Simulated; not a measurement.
All-electron atom: the mercury ion Hg59+ in [Ar] 3d3 (the NIST ground configuration). Method: scalar-relativistic Kohn-Sham, exchange-only PBE, spin-unpolarised, spherical densities, finite nucleus; Fermi nuclear charge, rms radius 5.4648 fm; computed with a radial shooting solver on a logarithmic mesh with Libxc functionals.

Local quantities along the radius. ELF = 1/(1 + alpha^2) is the electron localisation function; alpha = (tau - tau_W)/tau_unif compares the Pauli kinetic energy density with that of the uniform gas; 4 pi r^2 rho is in e/bohr; -r V(r) is the screened charge that the Kohn-Sham potential presents (atomic units); s = |grad rho|/(2 (3 pi^2)^(1/3) rho^(4/3)) is the reduced gradient. tau is taken from the large components.

| r (bohr) | ELF | alpha | 4 pi r^2 rho | -r V(r) | s |
|---|---|---|---|---|---|
| 0.001133 | 0.999 | 0.02325 | 13.16 | 79.64 | 0.8496 |
| 0.001429 | 0.999 | 0.02514 | 18.29 | 79.53 | 0.7669 |
| 0.001802 | 0.999 | 0.02784 | 25.10 | 79.39 | 0.7034 |
| 0.00229 | 0.999 | 0.03190 | 34.25 | 79.20 | 0.6555 |
| 0.002888 | 0.999 | 0.03770 | 45.31 | 78.98 | 0.6244 |
| 0.003672 | 0.998 | 0.04686 | 58.94 | 78.69 | 0.6070 |
| 0.00463 | 0.996 | 0.06092 | 73.59 | 78.35 | 0.6038 |
| 0.005886 | 0.993 | 0.08527 | 88.81 | 77.91 | 0.6145 |
| 0.007423 | 0.984 | 0.1270 | 101.4 | 77.40 | 0.6387 |
| 0.009362 | 0.960 | 0.2051 | 109.3 | 76.78 | 0.6748 |
| 0.0119 | 0.882 | 0.3654 | 110.6 | 76.02 | 0.7161 |
| 0.01501 | 0.694 | 0.6643 | 105.7 | 75.15 | 0.7334 |
| 0.01908 | 0.438 | 1.132 | 99.07 | 74.10 | 0.6689 |
| 0.02406 | 0.336 | 1.405 | 98.92 | 72.93 | 0.4965 |
| 0.03059 | 0.441 | 1.126 | 111.2 | 71.61 | 0.3281 |
| 0.03858 | 0.658 | 0.7211 | 130.8 | 70.21 | 0.3047 |
| 0.04865 | 0.785 | 0.5232 | 141.5 | 68.70 | 0.3964 |
| 0.06185 | 0.747 | 0.5812 | 126.6 | 67.07 | 0.5550 |
| 0.07799 | 0.447 | 1.112 | 94.02 | 65.47 | 0.6726 |
| 0.09915 | 0.221 | 1.878 | 72.32 | 63.85 | 0.4668 |
| 0.125 | 0.449 | 1.107 | 76.99 | 62.53 | 0.2472 |
| 0.159 | 0.774 | 0.5409 | 80.32 | 61.37 | 0.4057 |
| 0.2005 | 0.821 | 0.4676 | 56.54 | 60.47 | 0.7691 |
| 0.2528 | 0.679 | 0.6873 | 23.21 | 59.84 | 1.490 |
| 0.3214 | 0.248 | 1.740 | 4.662 | 59.59 | 3.392 |
| 0.4053 | 0.017 | 7.583 | 0.4422 | 59.40 | 9.404 |
| 0.5152 | 0.000 | 71.08 | 0.01380 | 59.15 | 37.05 |
| 0.6498 | 0.000 | 1444 | 0.0001406 | 59.03 | 206.8 |

On this mesh the ELF has minima near r = 0.024, 0.099 bohr, which separate the shells, and maxima near 0.055 (0.79), 0.20 (0.82).

Self-consistent cycle (total energy in hartree, residual of the potential): 1: -16073.82451, 1e+02; 2: -16098.37327, 8e+01; 3: -16116.25364, 7e-01; 4: -16116.36400, 4e-01; 5: -16116.34248, 1e-03; 6: -16116.34245, 6e-05; 7: -16116.34246, 9e-06; 8: -16116.34246, 4e-06; 9: -16116.34246, 2e-06; 10: -16116.34246, 1e-06; 11: -16116.34246, 5e-07; 12: -16116.34246, 4e-09.

The run behind this needed 0.07 s of wall time on one thread of Arm Neoverse V2. The host was shared, so the time is rough.
